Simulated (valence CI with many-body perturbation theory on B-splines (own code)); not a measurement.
**Level structure of Es³⁶⁺**

Method: configuration interaction combined with many-body perturbation theory (CI+MBPT): three valence electrons over a frozen Dirac-Fock core [Kr] 4d10 4f14, a basis of 11 s, 11 p, 9 d, 7 f, 5 g, 2 h, 1 i functions for each j, with the one-electron correlation potential Σ1 (screened to all orders), the two-electron term Σ2, the three-electron term Σ3, Breit, model QED; selected single and double excitations, second order for the rest (own B-spline code, finite nucleus).

No measured spectrum was set against this ion. As an estimate, large intervals hold to a few tenths of a per cent, small ones and those within an open d or f shell to about a per cent. The list stops below the first excitations out of the core.

Levels 1 to 7 of 7, with energies above the lowest level, (5s^2 5p1/2) J=1/2. "Leading %" is the weight of the configuration and term that name the level; weights of strongly mixed levels are sums over their largest components and can fall short. In the jj column 3d3/2^4 stands for four electrons in 3d with j = 3/2. Lifetimes count E1, E2, E3, M1 and M2 decay at the calculated energies, and are blank where another channel may lead or the interval is too uncertain; long ones can be off by a factor of two.

```tsv
No.	Configuration	Term	J	E (cm⁻¹)	Leading %	g	Second component	Lifetime	Leading jj
1	5s2.5p	2P°	1/2	0	100	0.661			5s^2 5p1/2 (100 %)
2	5s.5p2	4P	1/2	665110	52	2.111	31 % 5s.5p2 2S	26.4 ps	5s 5p1/2^2 (99 %)
3	5s2.5p	2P°	3/2	951250	99	1.331		58.9 ns	5s^2 5p3/2 (99 %)
4	5s.5p2	4P	3/2	1538300	89	1.642	8 % 5s.5p2 2D	84.3 ps	5s 5p1/2 5p3/2 (100 %)
5	5s.5p2	2D	5/2	1587800	62	1.347	38 % 5s.5p2 4P	59.4 ps	5s 5p1/2 5p3/2 (99 %)
6	5s.5p2	2D	3/2	1650500	60	1.008	35 % 5s.5p2 2P	1.36 ps	5s 5p1/2 5p3/2 (97 %)
7	5s.5p2	2P	1/2	1656600	69	1.274	30 % 5s.5p2 4P	861 fs	5s 5p1/2 5p3/2 (99 %)
```

The ionisation energy to 5s2 1S_0 of the next ion comes out as 1366.5 eV (NIST: 1360 ± 70 eV (theoretical)). All 7 levels together are meant to be complete up to 1968100 cm⁻¹.

Timing: the run behind this took 1.9 min on one thread of Intel Xeon Platinum 8259CL (Skylake/Cascade Lake). The host was shared, so the time is rough.
